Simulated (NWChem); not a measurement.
System: AlH$_{2}$SF$_{3}$; SMILES of its parts S.[F][Al]([F])[F]

```xyz
7

Al    -0.0983    -0.6330    -0.0441
F      1.4921    -0.7345     0.4345
F     -1.2694    -1.1208     1.0228
F     -0.4069    -0.7839    -1.6723
S     -0.2237     1.8519     0.0106
H      1.1219     1.9453     0.1231
H     -0.1984     1.9109    -1.3414
```
Atoms are numbered in this order, from 1.

Results from NWChem. Pople sets run with spherical d functions. Coordinates come from a PBE0/def2-SVP optimisation. Atomic charges in e: unrestrained fits to the electrostatic potential beside Mulliken populations; buried atoms are poorly determined by the fit.

For level B3LYP/def2-SVP:

```yaml
ESP Al1: 1.26
Mulliken Al1: 1.01
Mulliken F2: -0.42
Mulliken F3: -0.40
Mulliken F4: -0.42
Mulliken S5: -0.02
```

Problem. How do the values read with level Hartree-Fock/6-31G* instead?

Solution. ESP Al1: 1.45
Mulliken Al1: 1.65
Mulliken F2: -0.61
Mulliken F3: -0.61
Mulliken F4: -0.61
Mulliken S5: -0.20
